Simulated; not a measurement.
Results of a calculation; reference values are marked as such.
Bh36+, configuration [Kr] 4d10 4f14 5s2 5p(1/2: 1, 3/2: 4) 5d(3/2: 4, 5/2: 0) (not the ground configuration). Level of theory: Dirac Kohn-Sham, relativistic LDA (MacDonald-Vosko exchange, VWN5 correlation), spin-unpolarised, spherical densities, finite nucleus; Fermi nuclear charge, rms radius 5.97 fm (estimated from 0.836 A^(1/3) + 0.57 fm) (a radial shooting solver on a logarithmic mesh with Libxc functionals).

Unscreened Slater integrals over Kohn-Sham orbitals (hartree). Large and small components are both included. Empty in this configuration: 5d5/2.

integral           value
F0(5d3/2,5d3/2)   1.6171
F2(5d3/2,5d3/2)  0.84960
F0(5d3/2,5p3/2)   1.6359
F2(5d3/2,5p3/2)  0.86486
G1(5d3/2,5p3/2)   1.0954
G3(5d3/2,5p3/2)  0.70273
F0(5d3/2,5p1/2)   1.7235
G1(5d3/2,5p1/2)   1.0490
F0(5d3/2,5s1/2)   1.7310
G2(5d3/2,5s1/2)  0.81223
F0(5d3/2,5d5/2)   1.5943
F2(5d3/2,5d5/2)  0.83709
G2(5d3/2,5d5/2)  0.83166
G4(5d3/2,5d5/2)  0.57748
F0(5p3/2,5p3/2)   1.6566
F2(5p3/2,5p3/2)  0.88503
F0(5p3/2,5p1/2)   1.7479
G2(5p3/2,5p1/2)  0.82753
F0(5p3/2,5s1/2)   1.7559
G1(5p3/2,5s1/2)   1.0669
F0(5p3/2,5d5/2)   1.6122
F2(5p3/2,5d5/2)  0.85064
G1(5p3/2,5d5/2)   1.0791
G3(5p3/2,5d5/2)  0.69021
F0(5p1/2,5p1/2)   1.8684
F0(5p1/2,5s1/2)   1.8784
G1(5p1/2,5s1/2)   1.2871
F0(5p1/2,5d5/2)   1.6937
G3(5p1/2,5d5/2)  0.62353
F0(5s1/2,5s1/2)   1.8889
F0(5s1/2,5d5/2)   1.7008
G2(5s1/2,5d5/2)  0.75398
F0(5d5/2,5d5/2)   1.5729
F2(5d5/2,5d5/2)  0.82760
F4(5d5/2,5d5/2)  0.57436

Time and hardware: the calculation behind this took 0.16 s of wall time on one thread (processor not recorded).
